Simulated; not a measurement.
Computed with an electronic-structure code.

A structure relaxed at PBE0-D4/def2-TZVP, charge 0, multiplicity 1:

```tsv
atom	x (Å)	y (Å)	z (Å)
C1	-0.328	1.463	-0.689
Ge2	0.224	-0.403	-0.760
C3	0.188	-1.129	0.996
C4	0.160	-1.574	2.113
F5	0.132	-2.047	3.292
H6	-0.314	1.899	-1.689
H7	0.349	2.028	-0.048
H8	-1.339	1.538	-0.286
H9	-0.730	-1.235	-1.632
H10	1.658	-0.540	-1.296
```

Question: Give its formula and SMILES.

Answer: C3H5FGe, `[CH3][GeH2][C]#CF`.

Question: Point group (tolerance 0.08 Å, 0.16 Å for H)?

Answer: Cs.

Question: Summarise the bond lengths by kind.

Answer: 2 × C–Ge 1.901 to 1.947 Å; 3 × C–H 1.090 to 1.091 Å; 2 × Ge–H 1.537 Å; 1 × C–C 1.203 Å; 1 × C–F 1.271 Å.

Wall time of a run on this molecule: PBE0-D4/def2-TZVP vibrational analysis, 80 s. It ran on 4 threads of Intel Xeon 6975P-C. Shared host; development build.
